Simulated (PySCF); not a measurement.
Pt, charge +2, triplet (a state made from the parent by changing its charge; the spin is typed, not shown lowest) (core potentials on Pt); R2SCAN/def2-SV(P) run with PySCF.

Input for PySCF:
```python
from pyscf import gto, scf, dft

mol = gto.M(
    atom='''
Pt    0.000000    0.000000    0.000000
''',
    basis='def2-sv(p)',
    ecp={'Pt': 'def2-sv(p)'},
    charge=2,
    spin=2,
    verbose=4,
)

mf = dft.ROKS(mol)
mf.xc = 'r2scan'
mf.kernel()
```

**Question.** What does PySCF print? Leave out banner, timings and long lists.

**Answer.** 
```
PySCF version 2.14.0

[INPUT] verbose = 4
[INPUT] num. atoms = 1
[INPUT] num. electrons = 16
[INPUT] charge = 2
[INPUT] spin (= nelec alpha-beta = 2S) = 2
[INPUT] symmetry False subgroup None
[INPUT] Mole.unit = angstrom
[INPUT] Symbol           X                Y                Z      unit          X                Y                Z       unit  Magmom
[INPUT]  1 Pt     0.000000000000   0.000000000000   0.000000000000 AA    0.000000000000   0.000000000000   0.000000000000 Bohr   0.0

nuclear repulsion = 0
number of shells = 11
number of NR pGTOs = 50
number of NR cGTOs = 25
basis = def2-sv(p)
ecp = {'Pt': 'def2-sv(p)'}

******** <class 'pyscf.dft.roks.ROKS'> ********
method = ROKS
initial guess = minao
damping factor = 0
level_shift factor = 0
DIIS = <class 'pyscf.scf.diis.CDIIS'>
diis_start_cycle = 1
diis_space = 8
diis_damp = 0
SCF conv_tol = 1e-09
SCF conv_tol_grad = None
SCF max_cycles = 50
direct_scf = True
direct_scf_tol = 1e-13
num. doubly occ = 7  num. singly occ = 2
XC library pyscf.dft.libxc version 7.1.2
    S. Lehtola, C. Steigemann, M. J. T. Oliveira, and M. A. L. Marques,  SoftwareX 7, 1–5 (2018)
XC functionals = r2scan
    J. W. Furness, A. D. Kaplan, J. Ning, J. P. Perdew, and J. Sun,  J. Phys. Chem. Lett. 11, 8208–8215 (2020)
    J. W. Furness, A. D. Kaplan, J. Ning, J. P. Perdew, and J. Sun,  J. Phys. Chem. Lett. 11, 9248–9248 (2020)
    J. W. Furness, A. D. Kaplan, J. Ning, J. P. Perdew, and J. Sun,  J. Phys. Chem. Lett. 11, 8208–8215 (2020)
    J. W. Furness, A. D. Kaplan, J. Ning, J. P. Perdew, and J. Sun,  J. Phys. Chem. Lett. 11, 9248–9248 (2020)
radial grids:
    Treutler-Ahlrichs [JCP 102, 346 (1995); DOI:10.1063/1.469408] (M4) radial grids

becke partition: Becke, JCP 88, 2547 (1988); DOI:10.1063/1.454033
pruning grids: <function nwchem_prune>
grids dens level: 3
symmetrized grids: False
atomic radii adjust function: <function treutler_atomic_radii_adjust>
small_rho_cutoff = 0
Set gradient conv threshold to 3.16228e-05
tot grids = 24312
init E= -107.937987963455
  HOMO = -0.835398114271387  LUMO = -0.625887623510244  gap/eV = 5.70107
cycle= 1 E= -118.24077851997  delta_E= -10.3  |g|= 0.27  |ddm|= 5.59
  HOMO = -0.885311255274494  LUMO = -0.764064294557399  gap/eV = 3.29930
cycle= 2 E= -118.206530741594  delta_E= 0.0342  |g|= 0.154  |ddm|= 1.76
  HOMO = -0.932281871723811  LUMO = -0.78411285177445  gap/eV = 4.03188
cycle= 3 E= -118.227034257277  delta_E= -0.0205  |g|= 0.113  |ddm|=  1.9
  HOMO = -0.94215105764376  LUMO = -0.784846983254258  gap/eV = 4.28046
cycle= 4 E= -118.259457404131  delta_E= -0.0324  |g|= 0.0439  |ddm|= 0.773
  HOMO = -0.944327877103642  LUMO = -0.785696017815377  gap/eV = 4.31659
cycle= 5 E= -118.267416069758  delta_E= -0.00796  |g|= 0.0298  |ddm|= 0.696
  HOMO = -0.941762403559802  LUMO = -0.785838858565465  gap/eV = 4.24290
cycle= 6 E= -118.268083284845  delta_E= -0.000667  |g|= 0.0256  |ddm|= 0.427
  HOMO = -0.940034362559472  LUMO = -0.78594528779071  gap/eV = 4.19298
cycle= 7 E= -118.269758919183  delta_E= -0.00168  |g|= 0.00869  |ddm|= 0.258
  HOMO = -0.94145403079486  LUMO = -0.786532124811154  gap/eV = 4.21564
cycle= 8 E= -118.269929451441  delta_E= -0.000171  |g|= 0.0035  |ddm|= 0.0623
  HOMO = -0.941724980383371  LUMO = -0.786502380829601  gap/eV = 4.22382
cycle= 9 E= -118.269928744482  delta_E= 7.07e-07  |g|= 0.00304  |ddm|= 0.0237
  HOMO = -0.94209474766233  LUMO = -0.786463059376088  gap/eV = 4.23495
cycle= 10 E= -118.269938706168  delta_E= -9.96e-06  |g|= 0.00186  |ddm|= 0.0235
  HOMO = -0.942731364411848  LUMO = -0.786543568661383  gap/eV = 4.25009
cycle= 11 E= -118.269943322347  delta_E= -4.62e-06  |g|= 0.000349  |ddm|= 0.0136
  HOMO = -0.942680776783802  LUMO = -0.786541723288061  gap/eV = 4.24876
cycle= 12 E= -118.269943657333  delta_E= -3.35e-07  |g|= 0.000237  |ddm|= 0.00728
  HOMO = -0.942724879592931  LUMO = -0.786543794919644  gap/eV = 4.24990
cycle= 13 E= -118.269943995514  delta_E= -3.38e-07  |g|= 4.89e-05  |ddm|= 0.00338
  HOMO = -0.942724755809723  LUMO = -0.786544463952565  gap/eV = 4.24988
cycle= 14 E= -118.269944045523  delta_E= -5e-08  |g|= 4.49e-05  |ddm|= 0.0016
  HOMO = -0.942723385304588  LUMO = -0.786543863232069  gap/eV = 4.24986
cycle= 15 E= -118.269944130938  delta_E= -8.54e-08  |g|= 4.41e-05  |ddm|= 0.00284
  HOMO = -0.942724337886277  LUMO = -0.786544726402428  gap/eV = 4.24986
cycle= 16 E= -118.269944457897  delta_E= -3.27e-07  |g|= 4.25e-05  |ddm|= 0.0116
  HOMO = -0.942721891721624  LUMO = -0.78654367803726  gap/eV = 4.24983
cycle= 17 E= -118.269944708656  delta_E= -2.51e-07  |g|= 3.97e-05  |ddm|= 0.00954
  HOMO = -0.942722215808412  LUMO = -0.786543655517725  gap/eV = 4.24984
cycle= 18 E= -118.269944726344  delta_E= -1.77e-08  |g|= 4e-05  |ddm|= 0.000647
  HOMO = -0.942722483617096  LUMO = -0.786543697218268  gap/eV = 4.24984
cycle= 19 E= -118.269944711298  delta_E= 1.5e-08  |g|= 4.08e-05  |ddm|= 0.000544
  HOMO = -0.942723746454712  LUMO = -0.786544917047308  gap/eV = 4.24984
cycle= 20 E= -118.269944505476  delta_E= 2.06e-07  |g|= 4.04e-05  |ddm|= 0.00813
  HOMO = -0.942719419463125  LUMO = -0.786545794596877  gap/eV = 4.24970
cycle= 21 E= -118.269943883303  delta_E= 6.22e-07  |g|= 7.64e-05  |ddm|= 0.0479
  HOMO = -0.942718292342815  LUMO = -0.786545857948674  gap/eV = 4.24967
cycle= 22 E= -118.269943880168  delta_E= 3.14e-09  |g|= 8.7e-05  |ddm|= 0.000526
  HOMO = -0.942723382302191  LUMO = -0.786544430374312  gap/eV = 4.24985
cycle= 23 E= -118.269943854989  delta_E= 2.52e-08  |g|= 2.85e-05  |ddm|= 0.00664
  HOMO = -0.942725067870994  LUMO = -0.786545271814137  gap/eV = 4.24987
cycle= 24 E= -118.269943831492  delta_E= 2.35e-08  |g|= 2.03e-05  |ddm|= 0.0111
  HOMO = -0.942724919008964  LUMO = -0.786545091126205  gap/eV = 4.24987
cycle= 25 E= -118.269943830981  delta_E= 5.11e-10  |g|= 1.64e-05  |ddm|= 0.000852
  HOMO = -0.942725688912684  LUMO = -0.786545500621395  gap/eV = 4.24988
Extra cycle  E= -118.269943832017  delta_E= -1.04e-09  |g|= 7.71e-06  |ddm|= 0.000234
converged SCF energy = -118.269943832017
```
